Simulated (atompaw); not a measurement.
## Logarithmic derivatives: selenium (Se), PAW (atompaw)

```json
{
  "Element": "Se (Z = 34)",
  "Generator": "atompaw 4.2.0.5",
  "Type": "PAW",
  "Functional": "PBE",
  "Relativity": "scalar-relativistic",
  "Frozen core": "[Ne] 3s2",
  "Valence charge": "22",
  "Reference configuration": "3p6 3d10 4s2 4p4",
  "Partial waves": "4s (bound): rc 1.40 bohr; 4s channel at 0.75 Ry: rc 1.40 bohr; 3p (bound): rc 0.80 bohr; 4p (bound): rc 1.40 bohr; 3d (bound): rc 1.15 bohr; 3d channel at -2.45 Ry: rc 1.15 bohr",
  "Local potential": "vpsmatchnc scheme with l = 3 at 0.5 Ry, radius 1.05 bohr",
  "Core correction": "smooth core density matched at 1.05 bohr",
  "Augmentation charge": "besselshape compensation charge, radius 1.15 bohr; PAW radius 1.40 bohr; waves and projectors: custom polynom2 7 10 vanderbiltortho"
}
```

The phase is arctan(r·u′/u) with u = r·R(r), unwrapped; energies in Ry, scanned from -13 to 5 Ry. A pole is an energy at which the radial function vanishes at the test radius. The pseudo phase is shifted by a multiple of π to meet the all-electron one at the reference energy, and phase errors are pseudo minus all-electron; the curves can meet again beyond the range given. Levels narrower than the energy grid can be missing from the lists of poles.

| channel | radius (bohr) | reference energy (Ry) | poles, all-electron | poles, pseudo | unbroken range about the reference energy with phases within 0.05 rad | phase error 1 Ry above the reference energy (rad) |
| --- | --- | --- | --- | --- | --- | --- |
| s | 1.40 | -1.27 | none | none | the whole range | +0.000 |
| p | 1.40 | -0.48 | -11.04 | -11.05, -4.52 | above -4.3 | +0.001 |
| d | 1.40 | -3.90 | -3.48 | -3.48 | below 3.7 | +0.000 |

A Bessel basis up to 400 Ry misses an occupied level by 4.28 Ry, so cutoffs were not judged. Note: ghost state, extra bound levels that the all-electron valence spectrum of the same l lacks: s at -8845.9 eV (other channels not judged).

Phases in the s channel:

```
E (Ry)  all-electron  pseudo
-13.00         1.362   1.348
-12.04         1.346   1.337
-11.08         1.330   1.323
-10.12         1.312   1.308
 -9.16         1.292   1.288
 -8.20         1.268   1.265
 -7.24         1.238   1.236
 -6.28         1.199   1.198
 -5.32         1.147   1.146
 -4.36         1.073   1.072
 -3.40         0.959   0.959
 -2.44         0.768   0.768
 -1.48         0.420   0.421
 -0.52        -0.148  -0.148
  0.44        -0.706  -0.706
  1.40        -1.040  -1.040
  2.36        -1.225  -1.225
  3.32        -1.337  -1.337
  4.28        -1.411  -1.412
```

The atompaw run behind this took 7.5 s of wall time on one thread (processor not recorded).
